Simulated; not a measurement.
C3H7BS can be A, `BCC(C)=S`, or B, `BC(=C)SC`.

Gas-phase electronic energies from the program, PBE0-D4/def2-TZVP geometries. CBS: MP2 limit from def2 TZ/QZ plus the TZ coupled-cluster correction, frozen cores. DFT in def2-TZVPP. B3LYP here is the variant with VWN-RPA as its local correlation; programs differ in this. Each species was taken in one conformer, which may not be the lowest.

Question: Which isomer does CCSD(T)/CBS put lower? Give the gap. (Estimate.)

Answer: Computed: A, by 17.1 kJ/mol.

Question: Give E(B) − E(A) in kJ/mol with CCSD/def2-TZVPP, B3LYP, B3LYP-D4, B2PLYP, ωB97M-V, PBE-D4, PBE0-D4. (Estimate.)

Answer: The calculation gave: CCSD/def2-TZVPP 20.1, B3LYP 14.3, B3LYP-D4 13.6, B2PLYP 17.3, ωB97M-V 18.7, PBE-D4 13.8, PBE0-D4 17.0. None reverses the order clearly.

Largest T1 diagnostic: 0.015.

From PBE to PBE0 (25 % exact exchange), in def2-TZVPP and without D4, E(B) − E(A) moves by +3.0 kJ/mol.

Wall times of runs on species here (12 atoms): PBE-D4/def2-TZVPP single point (2 runs), 2.7 to 3.1 s each; CCSD(T)/def2-TZVPP single point (2 runs), 2.8 to 3.1 min each. They ran on 4 threads of Arm Neoverse V1. The hosts were shared, and the program was a development build.
